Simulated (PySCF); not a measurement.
Magnetic susceptibility: 2-methyl-1-hexene (C=C(C)CCCC, C7H14)

Molfile (atoms numbered from 1):
```
C7H14
     RDKit          3D

 21 20  0  0  0  0  0  0  0  0999 V2000
   -2.2141    1.7773   -0.4794 C   0  0  0  0  0  0  0  0  0  0  0  0
   -1.7765    0.6029   -0.0552 C   0  0  0  0  0  0  0  0  0  0  0  0
   -2.3691   -0.0883    1.1352 C   0  0  0  0  0  0  0  0  0  0  0  0
   -0.6426   -0.1127   -0.7361 C   0  0  0  0  0  0  0  0  0  0  0  0
    0.6476   -0.0629    0.0902 C   0  0  0  0  0  0  0  0  0  0  0  0
    1.8139   -0.7282   -0.6360 C   0  0  0  0  0  0  0  0  0  0  0  0
    3.0917   -0.6934    0.1937 C   0  0  0  0  0  0  0  0  0  0  0  0
   -1.7831    2.2694   -1.3350 H   0  0  0  0  0  0  0  0  0  0  0  0
   -3.0212    2.2969    0.0092 H   0  0  0  0  0  0  0  0  0  0  0  0
   -2.6795   -1.0981    0.8697 H   0  0  0  0  0  0  0  0  0  0  0  0
   -1.6339   -0.1667    1.9350 H   0  0  0  0  0  0  0  0  0  0  0  0
   -3.2305    0.4555    1.5134 H   0  0  0  0  0  0  0  0  0  0  0  0
   -0.4550    0.3460   -1.7091 H   0  0  0  0  0  0  0  0  0  0  0  0
   -0.9174   -1.1578   -0.9027 H   0  0  0  0  0  0  0  0  0  0  0  0
    0.4914   -0.5661    1.0464 H   0  0  0  0  0  0  0  0  0  0  0  0
    0.8956    0.9807    0.2985 H   0  0  0  0  0  0  0  0  0  0  0  0
    1.9854   -0.2188   -1.5871 H   0  0  0  0  0  0  0  0  0  0  0  0
    1.5536   -1.7660   -0.8581 H   0  0  0  0  0  0  0  0  0  0  0  0
    3.3775    0.3336    0.4112 H   0  0  0  0  0  0  0  0  0  0  0  0
    3.9088   -1.1713   -0.3418 H   0  0  0  0  0  0  0  0  0  0  0  0
    2.9486   -1.2153    1.1376 H   0  0  0  0  0  0  0  0  0  0  0  0
  1  2  2  0
  2  3  1  0
  2  4  1  0
  4  5  1  0
  5  6  1  0
  6  7  1  0
  1  8  1  0
  1  9  1  0
  3 10  1  0
  3 11  1  0
  3 12  1  0
  4 13  1  0
  4 14  1  0
  5 15  1  0
  5 16  1  0
  6 17  1  0
  6 18  1  0
  7 19  1  0
  7 20  1  0
  7 21  1  0
M  END
```

Level of theory: PySCF 2.14.0, GIAO HF/pcSseg-1 magnetisability, rotational g tensor and spin-rotation constants, non-relativistic, gas phase. Geometry: GFN2-xTB.

How diamagnetic is it, and how anisotropic?

Isotropic -1342 × 10⁻³⁰ J/T², or -80.8 × 10⁻⁶ cm³/mol; principal values -1447, -1304, -1274 × 10⁻³⁰ J/T², anisotropy 160 × 10⁻³⁰ J/T² (root of half the summed squared differences of the principal values). The susceptibility is in cgs units.

Split it along the inertial axes a, b, c into diamagnetic and paramagnetic parts about the centre of mass, with the quadrupole moment.


| axis | χ (10⁻⁶ cm³/mol) | diamagnetic (10⁻⁶ cm³/mol) | paramagnetic (10⁻⁶ cm³/mol) | summed x² of all electrons (Å²) | quadrupole Θ (D Å) |
| --- | --- | --- | --- | --- | --- |
| a | -80.9 | -335.8 | 254.9 | 271.7 | -1.33 |
| b | -78.1 | -1276.1 | 1198.1 | 50.1 | +2.48 |
| c | -83.4 | -1365.2 | 1281.8 | 29.1 | -1.15 |

Anisotropies 2χaa − χbb − χcc = -0.4 and 2χbb − χaa − χcc = +8.2 × 10⁻⁶ cm³/mol. Θ is traceless in Buckingham's convention.

And the rotational g tensor?


| axis | rotational constant (GHz) | g | nuclear part | electronic part |
| --- | --- | --- | --- | --- |
| a | 5.9192 | -0.0089 | 0.6998 | -0.7087 |
| b | 1.0839 | -0.0042 | 0.6058 | -0.6101 |
| c | 1.0100 | -0.0004 | 0.6078 | -0.6082 |

Asymmetric top; isotopes 12C, 1H; no vibrational averaging.

Timing: the PySCF run behind this (21 atoms in its input) took 14 s of wall time on one thread of Arm Neoverse V2, with a peak memory of 0.84 GiB. The host was shared with other jobs.
